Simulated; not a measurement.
Results of a calculation; reference values are marked as such.
No2+, 100 electrons, occupied as [Rn] 5f13 7p1 (not the ground configuration). Level of theory: scalar-relativistic Kohn-Sham, PBEsol, spin-polarised, spherical densities, finite nucleus; open shells are filled with parallel spins first (spin-orbit coupling, left out, can overturn this in heavy ions); Fermi nuclear charge, rms radius 5.9 fm (estimated from 0.836 A^(1/3) + 0.57 fm) (a radial shooting solver on a logarithmic mesh with Libxc functionals).

X-ray form factor f0, the Fourier transform of the density (f0(0) = 100):

sin(theta)/lambda (1/angstrom)  f0 (electrons)
0.05                                    98.862
0.1                                     95.923
0.15                                    91.979
0.2                                     87.494
0.25                                    82.734
0.3                                     77.952
0.4                                     69.133
0.5                                     61.802
0.6                                     55.826
0.8                                     46.704
1                                       40.033
1.25                                    33.758
1.5                                     28.749
2                                       20.996

Timing: the run behind this needed 0.55 s on one thread (processor not recorded).
